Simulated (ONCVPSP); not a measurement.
**Pseudopotential generation for Pu: ONCV, PBE, fully relativistic.**

- Element: Pu
- Generator: ONCVPSP 4.0.1
- Type: optimised norm-conserving Vanderbilt (ONCV)
- Functional: PBE
- Relativity: fully relativistic
- Frozen core: [Xe] 4f14 5d10
- Valence charge: 16
- Reference configuration: 5f6 6s2 6p6 7s2
- Partial waves: 6s+7s: rc 2.15 bohr, ncon 4, nbas 8, qcut 6.5 1/bohr, 2 projectors; 6p: rc 2.75 bohr, ncon 3, nbas 7, qcut 6 1/bohr, 3 projectors, debl 3.7 Ha; d scattering state at 0.18 Ha: rc 2.45 bohr, ncon 3, nbas 6, qcut 3.7 1/bohr, 3 projectors, debl 2.2 Ha; 5f: rc 1.70 bohr, ncon 4, nbas 9, qcut 9.9 1/bohr, 1 projector
- Local potential: polynomial inside 1.30 bohr (lpopt 5, dvloc0 3 Ha)
- Core correction: Teter function, parameters optimised by the program

Open shells are filled in proportion to 2j + 1.

In the d channel the program set the typed energies aside and used 0.050, 2.250, 4.450 Ha (j = l + 1/2; the other j can differ).

All-electron outer shells of the reference configuration (PBE, scalar-relativistic, ld1.x):

| shell | level (eV) | outermost node (bohr) | outermost maximum (bohr) |
| --- | --- | --- | --- |
| 6s | -49.01 | 0.75 | 1.29 |
| 6p | -22.38 | 0.85 | 1.56 |
| 7s | -3.85 | 1.69 | 3.47 |
| 5f | -1.97 | 0.42 | 0.99 |

(1) Estimate the cutoffs (Ha) at which the residual kinetic energy of the hardest occupied pseudo-wave falls to 1 and 0.1 mHa per electron.

(2) What does a ghost test show?

(3) Which valence shell sets the plane-wave cutoff?

Results:

(1) 39 Ha and 44 Ha.

(2) Ghosts flagged at negative energy: s at -66.6 eV; GHOST(+) flagged for p3/2 at 184.9 eV, p1/2 at 218.5 eV, d5/2 at 221.6 eV, d3/2 at 227.8 eV. A true bound ghost makes a file unfit for plane-wave use.

(3) 5f: 39 Ha for 1 mHa per electron, against 14 Ha for 6s.

Its largest configuration-test error is +2.8 meV (5f6 6s2 6p6 7s1). 3 of 4 tests not solved or not reliable.

Time and hardware: the ONCVPSP run behind this took 9.4 s of wall time on one thread (processor not recorded).
